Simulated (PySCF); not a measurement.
Simulated characterisation data

Theoretical values (PySCF 2.14): PBE0/pcSseg-1 with gauge-including orbitals, coordinates at the GFN2-xTB level. Single conformer, no solvent model, averaged over atoms made equivalent by symmetry, fast rotation or ring inversion, non-relativistic Hamiltonian.

References, each an isolated molecule treated in the same way: TMS for 1H and 13C. Splittings of carbon signals by F and P are missing where no couplings were computed. Where no couplings were computed, multiplicities follow the n + 1 count of equivalent neighbours, and m marks all less simple cases (inequivalent or close neighbours, rings, F or P nearby). Shifts are as computed. Against solution values, carbons near 30 ppm lie about +3 ppm off and those near 130 ppm about +5 ppm; carbons on Cl a further +6 ppm. Of 1211 compounds with measured shifts, 218 miss one by over three times the rms of a fit or turn the order of signals round; such compounds aren't used in these exercises. Carbons bonded to Cl come out too deshielded.

**1.** SMILES Fc1ccc2c(c1)[C@@H]2OC(F)F, C8H5F3O. 1H NMR (500 MHz, computed): δ 7.88 (m, 1H), 7.58 (m, 1H), 7.40 (m, 1H), 6.79 (m, 1H), 5.95 (s, 1H). 13C{1H} NMR (computed): δ 175.2 (C), 141.2 (C), 127.5 (C), 125.3 (CH), 124.8 (CH), 124.6 (CH), 111.5 (CH), 64.9 (CH).

**2.** `CC(C)(C)CC(F)(F)C(=O)Cl`, C7H11ClF2O. 1H NMR (500 MHz, computed): δ 2.28 (m, 2H), 1.04 (s, 9H). 13C{1H} NMR (computed): δ 181.6 (C), 124.4 (C), 53.3 (CH2), 31.5 (CH3), 30.2 (C).

**3.** `Cc1cc(C=O)ccp1`, C7H7OP. 1H NMR (500 MHz, computed): δ 10.27 (s, 1H), 9.34 (m, 1H), 8.94 (m, 1H), 8.12 (m, 1H), 3.05 (m, 3H). 13C{1H} NMR (computed): δ 196.9 (CH), 181.5 (C), 166.1 (CH), 140.6 (CH), 139.8 (C), 137.8 (CH), 27.3 (CH3).

**4.** SMILES C(/C(=C(/C=C)C)Cl)(=O)F, C6H6ClFO. 1H NMR (500 MHz, computed): δ 7.75 (m, 1H), 6.21 (m, 1H), 6.21 (m, 1H), 2.74 (s, 3H). 13C{1H} NMR (computed): δ 163.9, 163.2, 144.8, 134.7, 126.4, 17.6.

**5.** `InChI=1S/C5H13OPSi/c1-8-4-2-7(6)3-5-8/h7-8H,2-5H2,1H3`. 1H NMR (500 MHz, computed): δ 7.02 (m, 1H), 4.21 (m, 1H), 2.36 (m, 2H), 1.86 (m, 2H), 1.10 (m, 2H), 0.71 (m, 2H), -0.04 (d, 3H). 13C{1H} NMR (computed): δ 29.7, 8.2, -4.7.

Run times: 5 timed runs behind this (PBE0/pcSseg-1 NMR shielding; inputs of 15 to 22 atoms) took 34 s to 2 min of wall time each (median 42 s), on one thread of Arm Neoverse V1 or Intel Xeon 6975P-C (where recorded). Some hosts were shared with other jobs, which can slow a run.
